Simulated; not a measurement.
Consider the formal exchange of groups at the Al–C bond: `N=[CH][AlH][F]` + `ClCCCCl` → `[F][AlH][CH2]CCl` + `N=CCCl`.

Calculated with an electronic-structure code (gas phase, PBE0-D4/def2-TZVP geometries, no zero-point term in ΔE). CBS: MP2 limit from def2 TZ/QZ plus the TZ coupled-cluster correction, frozen cores. Each species was taken in one conformer, which may not be the lowest.

`N=[CH][AlH][F]`:

Z-matrix (Å, degrees):
```
C
Al 1 1.972
N 1 1.275 2 122.2
H 1 1.098 2 123.1 3 -180.0
F 2 1.652 1 111.7 3 -0.0
H 2 1.576 1 129.4 3 180.0
H 3 1.024 1 111.4 2 0.0
```

`ClCCCCl`:

```xyz
11

Cl    1.588   -1.527   -1.704
C     0.368   -1.076   -0.487
C     0.310    0.424   -0.311
C    -0.748    0.856    0.679
Cl   -0.403    0.273    2.334
H    -0.586   -1.475   -0.834
H     0.643   -1.576    0.440
H     0.077    0.892   -1.274
H     1.287    0.798    0.001
H    -0.802    1.942    0.741
H    -1.733    0.470    0.415
```

`[F][AlH][CH2]CCl`:

```xyz
10

F     0.249    1.307   -2.223
Al   -0.531    1.469   -0.776
C    -0.297    0.053    0.551
C     0.601   -1.082    0.135
Cl    0.757   -2.339    1.415
H    -1.413    2.759   -0.566
H    -1.293   -0.326    0.810
H     0.080    0.518    1.471
H     0.228   -1.606   -0.744
H     1.618   -0.752   -0.074
```

`N=CCCl`:

```xyz
8

N    -1.263   -0.475   -0.999
C    -0.101   -0.041   -0.797
C     0.592    0.223    0.507
Cl   -0.402   -0.141    1.925
H    -1.736   -0.648   -0.107
H     0.526    0.188   -1.666
H     0.884    1.274    0.564
H     1.500   -0.380    0.572
```

```tsv
species	MP2/CBS(def2) energy (Eh)
`N=[CH][AlH][F]`	-436.35574
`ClCCCCl`	-1037.23257
`[F][AlH][CH2]CCl`	-880.70102
`N=CCCl`	-592.89650
```

Q: Work out ΔE.

A: ΔE = (-880.70102) + (-592.89650) − (-436.35574) − (-1037.23257) = -0.00921 Eh = -24.2 kJ/mol. CCSD(T)/CBS gives -21.1 kJ/mol.

Largest T1 diagnostic among the species: 0.013.

Leaving LDA and LC-ωPBE aside and taking each functional with its dispersion term where it has one, the values, not all of them listed here, spread over 6.7 kJ/mol, from r2SCAN-D4 to ωB97X-V. LDA lies −5.7 kJ/mol from PBE without D4. At CCSD(T), def2-SVP lies +3.7 kJ/mol from the extrapolated value and def2-TZVPP +1.0 kJ/mol.

Wall times of runs on species here (7 to 11 atoms): LC-wPBE/def2-TZVPP single point (4 runs), 2.4 to 4.1 s each; PBE0-D4/def2-TZVPP single point (4 runs), 2 to 4.2 s each; r2SCAN-D4/def2-TZVPP single point (4 runs), 2.7 to 6 s each; wB97X-V/def2-TZVPP single point (4 runs), 4.4 to 13 s each; CCSD(T)/def2-TZVPP single point (4 runs), 54 s to 2.8 min each; PBE0-D4/def2-TZVP vibrational analysis (4 runs), 96 s to 2.8 min each. They ran on 2 to 4 threads of various Arm Neoverse and Intel Xeon processors (where recorded). Some hosts were shared with other jobs. The program was a development build.
